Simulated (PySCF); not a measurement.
**A computed series [M(MeCOO)]2+**

Computed with PySCF 2.14.0, BP86, def2-SVP on the ligands, density fitting, scalar-relativistic core potentials, no spin-orbit coupling, vacuum. Each member is relaxed from one template within its symmetry. Distances are means of the shortest metal–ligand contacts, charges and spins Mulliken's; removal energies are rigid, with the ligand's formal charge and no counterpoise, so too large; for an anion taken off a cation in vacuum most of it is the attraction of opposite charges, and multiply charged cations can part far more cheaply with an electron moved from ligand to metal. lcecp potentials hold a fixed number of 4f electrons in the core, out of states, spins and gaps. Ligands: MeCOO acetate.

| metal | basis on the metal | point group | M–MeCOO (Å) | charge on M (e) | removal of one MeCOO (eV) | strongest infrared band, degenerate modes summed (cm⁻¹) | unstable modes (below −25 cm⁻¹) |
| --- | --- | --- | --- | --- | --- | --- | --- |
| La | def2-SVP with ECP46 | Cs | 2.255 | 1.82 | 23.85 | 1454 | 0 |
| Ce | lcecp-1-SVP with ECP47 | Cs | 2.225 | 1.86 | 24.15 | 1456 | 0 |
| Gd | lcecp-1-SVP with ECP53 | Cs | 2.130 | 1.78 | 25.47 | 1456 | 0 |

A further member has point group Cs, M–MeCOO (Å) 2.171, charge on M (e) 1.79, removal of one MeCOO (eV) 24.98, strongest infrared band, degenerate modes summed (cm⁻¹) 1457, unstable modes (below −25 cm⁻¹) 0. Which metal is it?

Nd, lcecp-1-SVP with ECP49. The answer isn't unique; the calculation gave this one.

From Ce to Gd the M–MeCOO distance shrinks by 0.10 Å, the lanthanide contraction, and the energy to remove one MeCOO rises by 1.33 eV.

One start shape was tried for each, so a minimum needn't be the lowest isomer.

Timing: 16 timed runs behind this (inputs of 8 atoms) took 0.1 s to 4.4 min of wall time each (median 24 s), on 2 threads of various Arm Neoverse processors. The hosts were shared with other jobs.
